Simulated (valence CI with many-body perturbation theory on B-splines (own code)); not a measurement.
Results of a calculation; reference values are marked as such.
# Sensitivity of CI+MBPT for Bh⁶⁷⁺

Method: relativistic CI+MBPT: four valence electrons over a frozen Dirac-Fock core [Kr], radial functions for each j: 6 s, 6 p, 5 d, 5 f, 1 g, with the one-electron correlation potential Σ1 (screened to all orders), the two-electron term Σ2, the three-electron term Σ3, Breit, model QED; selected single and double excitations, second order for the rest, scaled by the run's own slope (own B-spline code, finite nucleus).

The last digits are not significant, and no measured levels were compared; by estimate large intervals hold to a few tenths of a per cent, small ones and those within an open d or f shell to about a per cent. The list stops below the first excitations out of the core. Only levels of the ground parity were solved; by the run's estimate the other parity begins above the list, which can be wrong where configurations are misplaced.

The reference run has the lowest level (4d3/2^4) J=0 and an ionisation energy of 4888.06 eV. Its largest variational space holds 7285 state functions.

Levels are named by their leading jj configuration (3d3/2^4 stands for four electrons in 3d with j = 3/2), which in mixed levels can hold well under half, so a name can repeat and another be missing.

Changed runs:
A. screening of Σ1 on → off; Breit term on → off
B. screening of Σ1 on → off
C. factor on the speed of light 1 → 10; QED terms on → off; averaging of valence orbitals over low configurations on → off
D. Davidson tolerance 2e-05 → 0.03 (bad on purpose)

Excitation energies of the reference run in cm⁻¹, and shifts in cm⁻¹:

```json
{"Level": "(4d3/2^3 4d5/2) J=1", "Reference": "966907", "A": "+15895", "B": "+500", "D": "0"}
{"Level": "(4d3/2^3 4d5/2) J=4", "Reference": "1033570", "A": "+20730", "B": "+500", "D": "0"}
{"Level": "(4d3/2^3 4d5/2) J=2", "Reference": "1054870", "A": "+17943", "B": "+502", "D": "0"}
{"Level": "(4d3/2^3 4d5/2) J=3", "Reference": "1069490", "A": "+18342", "B": "+501", "D": "0"}
{"Level": "Ionisation energy (eV)", "Reference": "4888.06", "A": "+5.67", "B": "+0.20", "D": "0"}
```

No effect on these energies: D.

Run C ends with another lowest level, (4d3/2^2 4d5/2^2) J=0, and an ionisation energy of 4772.14 eV.

Run times: 5 timed runs behind this needed 24 to 25 s of wall time each (median 24 s), on one thread of Intel Xeon 6975P-C (Granite Rapids). The hosts were shared with other jobs, which can slow a run.
